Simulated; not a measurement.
Reactions of `BC(Cl)BO`.

Gas-phase electronic energies from the program, PBE0-D4/def2-TZVP geometries. CCSD(T)/CBS adds triple-zeta CCSD(T) − MP2 to the extrapolated MP2 energy (def2 sets, frozen cores). This one scheme is used for every species, atoms too. Functionals use def2-TZVPP. B3LYP here is the variant with VWN-RPA as its local correlation; programs differ in this. No spin–orbit coupling; open shells (•) take unrestricted orbitals. Spin–orbit coupling would lower the free atoms: a little for B, C, Cl, O. Bonds to Ge are less sure, by a few kJ/mol each and by 10 to 20 or more in all where they break to atoms, as the def2 sets lack core-valence functions. Scalar relativity is left out up to krypton. One conformer a species, not always the lowest. Close contacts that the SMILES don't draw, and that count in the energies: B···O 1.69 Å in `OCBBCl`.

| reaction | B3LYP-D4 (eV) | B2PLYP (eV) | PBE0-D4 (eV) | ωB97M-V (eV) | CCSD(T)/CBS(def2) (eV) |
| --- | --- | --- | --- | --- | --- |
| `BC(Cl)BO` + `O[SiH2][GeH2][F]` → `BO[SiH2][GeH2][F]` + `OBCCl` | -1.27 | -1.29 | -1.18 | -1.21 | -1.23 |
| `BC(Cl)BO` → `OCBBCl` | 1.31 | 1.29 | 1.18 | 1.28 | 1.28 |
| `BC(Cl)BO` + `N=C(N)F` → `BNC(=N)F` + `OBCCl` | -1.13 | -1.15 | -1.07 | -1.10 | -1.13 |
| `BC(Cl)BO` + `OCF` → `OBOCF` + `BCCl` | -1.04 | -1.07 | -0.96 | -1.01 | -1.00 |
| `BC(Cl)BO` + `NCS` → `OBNCS` + `BCCl` | -0.99 | -0.97 | -0.93 | -0.93 | -0.91 |
| `BC(Cl)BO` → 2 B• + C• + Cl• + 5 H• + O• | 38.90 | 38.52 | 39.10 | 39.11 | 38.69 |
| `BC(Cl)BO` + `[SiH3]N[SiH2]Cl` → `BN([SiH3])[SiH2]Cl` + `OBCCl` | -1.10 | -1.09 | -1.06 | -1.08 | -1.09 |
| `BC(Cl)BO` + H–F → `OBC(F)Cl` + BH₃ | 1.09 | 1.10 | 1.22 | 1.14 | 1.25 |
| `BC(Cl)BO` + H₂O → `OBO` + `BCCl` | -1.13 | -1.17 | -1.06 | -1.10 | -1.05 |

Largest T1 diagnostic: 0.014, for `BNC(=N)F`.

Wall times of runs on species here (2 to 12 atoms): PBE0-D4/def2-TZVPP single point (19 runs), 0.15 to 4.9 s each; B97M-V/def2-TZVPP single point (13 runs), 0.45 to 12 s each; PBE0-D4/def2-TZVP relaxation (19 runs), 0.76 s to 2.6 min each; PBE0-D4/def2-TZVP vibrational analysis (13 runs), 0.8 s to 2.8 min each. They ran on 2 to 4 threads of various AMD EPYC, Arm Neoverse and Intel Xeon processors (where recorded). Some hosts were shared, so the times are rough. The program was a development build.
